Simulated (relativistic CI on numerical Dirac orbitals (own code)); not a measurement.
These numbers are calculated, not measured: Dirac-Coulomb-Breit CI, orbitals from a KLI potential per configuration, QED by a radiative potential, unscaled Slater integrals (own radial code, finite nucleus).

The strongest absorption lines from the ground level of an ion, among the configurations computed and to levels below about 229 eV (vacuum wavelength in nm, gf): 7.0465 (0.99), 7.1340 (3.2), 7.5398 (7.9), 8.1327 (1.2), 8.6137 (17), 9.3167 (2.7), 9.5486 (1.1), 10.969 (1.1).

(1) Which ion is it?
A. Pa²¹⁺
B. Fr¹⁷⁺
C. Pa¹⁹⁺
D. Pa²³⁺

## Answers

(1) A. Pa²¹⁺ has 70 electrons and the ground level 5s²5p⁶5d² ³F2; the strongest line goes to 5s²5p⁶5d5f ³G°3. The pattern of lines fixes the number of electrons, and along that sequence the line energies rise steadily with the charge (about as its square where n changes within one kind of shell, about linearly where n is kept but much faster in heavy ions where fine structure, which grows about as Z⁴, sets the gap, and irregularly where shells cross), which fixes Z. Configurations outside the model, such as inner-shell arrays, can give stronger lines. At this charge energies of transitions that change n are usually good to better than 1 %, and those within a shell (Δn = 0) to a few per cent. Terms inside the open d or f shell come out 10 to 20 % too wide with unscaled integrals.

LS names give the leading component of a level, which can be under half, so a name can repeat, a term be missing and a line seem to break the LS rules.

Run time: the run behind this needed 2.9 s of wall time on one thread of Arm Neoverse N1. The host was shared with other jobs, which can slow a run.
